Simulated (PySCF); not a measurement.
Ga(Cl)3(OH2) (Cl₃GaH₂O), SMILES O.[Cl][Ga]([Cl])[Cl] (of its parts, which are bonded in the computed structure), neutral, multiplicity 1.

Geometry: B3LYP-D3(BJ)/def2-SVP. The structure was generated by enumeration; whether it is a known compound was not checked.

All values below come from TDDFT-CAM-B3LYP/def2-SVPD run with PySCF.

Vertical excitations. Isolated molecule, no solvent. State labels are in the subgroup Cs.

Computed UV-visible absorptions:
```csv
state,symmetry,energy (eV),λ (nm),f,main pairs
S1,A",6.43,193,0.001,"HOMO→LUMO 77 %, HOMO→LUMO+1 18 %"
S2,A',6.66,186,0.011,"HOMO−1→LUMO 72 %, HOMO−1→LUMO+1 16 %"
S3,A",6.78,183,0.058,"HOMO−2→LUMO 67 %, HOMO−4→LUMO 15 %, HOMO−2→LUMO+1 11 %"
S4,A",6.89,180,0.042,"HOMO−4→LUMO 63 %, HOMO−4→LUMO+1 16 %, HOMO−2→LUMO 12 %"
S5,A',6.93,179,0.096,"HOMO−3→LUMO 72 %, HOMO−3→LUMO+1 15 %"
S6,A',7.19,172,0.103,"HOMO−5→LUMO 77 %, HOMO−5→LUMO+1 17 %"
S7,A",7.60,163,0.000,"HOMO→LUMO+1 65 %, HOMO→LUMO 13 %, HOMO−2→LUMO+1 10 %"
S8,A',7.91,157,0.004,"HOMO−3→LUMO+1 50 %, HOMO−1→LUMO+1 26 %, HOMO−3→LUMO 8 %"
S9,A",7.94,156,0.000,"HOMO−2→LUMO+1 54 %, HOMO−4→LUMO+1 13 %, HOMO−2→LUMO 9 %"
S10,A',8.01,155,0.022,"HOMO−1→LUMO+1 32 %, HOMO−3→LUMO+1 22 %, HOMO−5→LUMO+1 13 %, HOMO−6→LUMO 7 %"
T1,A",6.07,204,0,"HOMO→LUMO 70 %, HOMO→LUMO+1 22 %"
T2,A',6.26,198,0,"HOMO−1→LUMO 68 %, HOMO−1→LUMO+1 24 %"
T3,A",6.32,196,0,"HOMO−2→LUMO 69 %, HOMO−2→LUMO+1 22 %"
T4,A',6.45,192,0,"HOMO−3→LUMO 71 %, HOMO−3→LUMO+1 20 %"
```
Triplets are in the Tamm–Dancoff approximation, which puts them higher than full response would, so one can lie above its singlet here.
